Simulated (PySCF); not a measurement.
**Assigning NMR signals**

Structure with atom numbers: `[CH2:1]=[C:2]([O:3]/[CH:4]=[CH:5]\[C:6]([F:7])([F:8])[F:9])[CH:10]([F:11])[F:12]` (H(Xn): hydrogen on atom n). Ha(C1) is cis to O3; Hb(C1) is trans to O3.

A single conformation, isolated molecule, equivalent nuclei averaged, no relativistic terms. GFN2-xTB structure; σ from GIAO-PBE0/pcSseg-1; PySCF 2.14.0 with density-fitted response routines.

References, each an isolated molecule treated in the same way: 13C (σ = 186.93 ppm) and 1H (σ = 31.72 ppm) vs TMS.

Question: Assign these signals to the numbered atoms. 13C{1H} NMR (computed): δ 165.6, 153.4, 132.0, 118.2, 110.6, 96.1.

Answer: 
| δ (ppm) | atoms | environment | reason |
| --- | --- | --- | --- |
| 165.6 | C2 | alkene carbon bearing oxygen | an sp2 carbon further deshielded by the attached heteroatom |
| 153.4 | C4 | alkene carbon bearing oxygen | – |
| 132.0 | C6 | CF3 carbon | 3 electronegative neighbours deshield it |
| 118.2 | C10 | allylic sp3 CH bonded to 2 F | 2 electronegative neighbours deshield it |
| 110.6 | C5 | β carbon of an enol-ether or enamine type C=C | the O or N lone pair pushes π density onto this β carbon and shields it |
| 96.1 | C1 | β carbon of an enol-ether or enamine type C=C | – |

Question: Assign these signals to the numbered atoms. 1H NMR (400 MHz, computed): δ 6.98 (m, 1H), 6.46 (m, 1H), 5.49 (m, 1H), 5.40 (m, 1H), 4.93 (m, 1H).

Answer: 
| δ (ppm) | atoms | environment | reason |
| --- | --- | --- | --- |
| 6.98 | H(C4) | hydrogen on an alkene carbon bearing oxygen | attached to an sp2 carbon and in the plane of the double bond |
| 6.46 | H(C10) | hydrogen on an allylic sp3 CH bonded to 2 F | its carbon carries F, an electronegative neighbour |
| 5.49 | Hb(C1) | hydrogen on a β carbon of an enol-ether or enamine type C=C | attached to an sp2 carbon and in the plane of the double bond |
| 5.40 | H(C5) | hydrogen on a β carbon of an enol-ether or enamine type C=C | – |
| 4.93 | Ha(C1) | hydrogen on a β carbon of an enol-ether or enamine type C=C | – |

Hb(C1) and H(C5) lie closer than the usual error of such a calculation, so a measured spectrum could show them in the other order.

Splittings by 19F in the carbon and heteronuclear signals aren't shown, as no couplings were computed. Shifts are as computed. Against solution values, carbons near 30 ppm lie about +3 ppm off and those near 130 ppm about +5 ppm. Of 1211 compounds with measured shifts, 218 miss one by over three times the rms of a fit or turn the order of signals round; such compounds aren't used in these exercises. Multiplicities follow the n + 1 count of equivalent neighbours, as no J values were calculated; m marks all less simple cases, F and P coupling included.

Cost: the PBE0/pcSseg-1 NMR shielding run behind this (17 atoms in its input) took 1.8 min of wall time on one thread (processor not recorded).
